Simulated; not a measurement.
Results of a calculation; reference values are marked as such.
Species: Rn3+. Configuration: [Hg] 6p3.

Level of theory: scalar-relativistic Kohn-Sham, PBE, spin-unpolarised, spherical densities, finite nucleus; Fermi nuclear charge, rms radius 5.6915 fm (a radial shooting solver on a logarithmic mesh with Libxc functionals).

Energy parts (eV):
total: -640695.11
kinetic: 734150.05
electron-nucleus: -1604396.99
Hartree: 240937.67
exchange-correlation: -11385.85

Orbitals (lengths in bohr, moments of r in powers of bohr; r(max) is where P^2 peaks; r(90%) holds 90 % of the orbital's charge):
\begin{tabular}{lrrrrr}
orbital & occ. & eigenvalue (eV) & <r> & r(90%) & r(max) \\ \hline
1s & 2 & -98583.76 & 0.01504 & 0.0277 & 0.009128 \\
2s & 2 & -17979.67 & 0.06326 & 0.0985 & 0.05343 \\
2p & 6 & -15257.64 & 0.05800 & 0.0947 & 0.04490 \\
3s & 2 & -4433.596 & 0.1632 & 0.239 & 0.1508 \\
3p & 6 & -3663.461 & 0.1660 & 0.248 & 0.1519 \\
3d & 10 & -2923.790 & 0.1506 & 0.233 & 0.1239 \\
4s & 2 & -1080.953 & 0.3567 & 0.510 & 0.3375 \\
4p & 6 & -828.6660 & 0.3816 & 0.552 & 0.3577 \\
4d & 10 & -550.9434 & 0.3987 & 0.592 & 0.3622 \\
4f & 14 & -248.2618 & 0.4071 & 0.639 & 0.3207 \\
5s & 2 & -232.8073 & 0.7688 & 1.09 & 0.7198 \\
5p & 6 & -159.1208 & 0.8699 & 1.24 & 0.8006 \\
5d & 10 & -77.3845 & 1.069 & 1.58 & 0.9338 \\
6s & 2 & -50.9154 & 1.775 & 2.52 & 1.616 \\
6p & 3 & -34.5850 & 2.161 & 3.10 & 1.941 \\
\end{tabular}

The highest occupied level is 6p at -34.585 eV. The density falls to 0.001 e/bohr^3 at r = 3.78 bohr.

Timing: the calculation behind this took 0.15 s (wall time) on one thread (processor not recorded).
